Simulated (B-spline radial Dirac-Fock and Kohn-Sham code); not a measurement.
## Th⁺: L3-M23M23 lines in intermediate coupling

System: Th⁺, 1s2 2s2 2p6 3s2 3p6 3d10 4s2 4p6 4d10 4f14 5s2 5p6 5d10 6s2 6p6 6d1 7s2.

Calculated with a radial atomic solver, using relaxed Dirac-Fock hole states (ΔSCF) with Breit and QED corrections and a finite nucleus. The two-hole levels come from diagonalising the Coulomb interaction among the jj configurations; intensities are independent-particle Coulomb rates. Kinetic energies are from the vacuum level. Correlation and solid-state effects are left out. Open outer shells are spectators and are not coupled to the holes.

```tsv
kinetic energy (eV)	J	leading jj holes (weight)	leading LS term (weight)
6505.3	0	M2M2 (1.00)	³P0 (0.65)
7300.8	2	M2M3 (1.00)	¹D2 (0.68)
7312.9	1	M2M3 (1.00)	³P1 (1.00)
8072.4	0	M3M3 (1.00)	¹S0 (0.65)
8096.4	2	M3M3 (1.00)	³P2 (0.68)
```

The intensity is shared as follows: 8096.4 eV 40.5 %, 7300.8 eV 32.6 %, 7312.9 eV 14.3 %, 8072.4 eV 12.6 %, 6505.3 eV 0.0 %.

The strongest line, by its leading LS label ³P2, lies at 8096.4 eV. The mean weight of the leading component is 1.00 in jj and 0.73 in LS coupling, so jj labels describe these levels better.
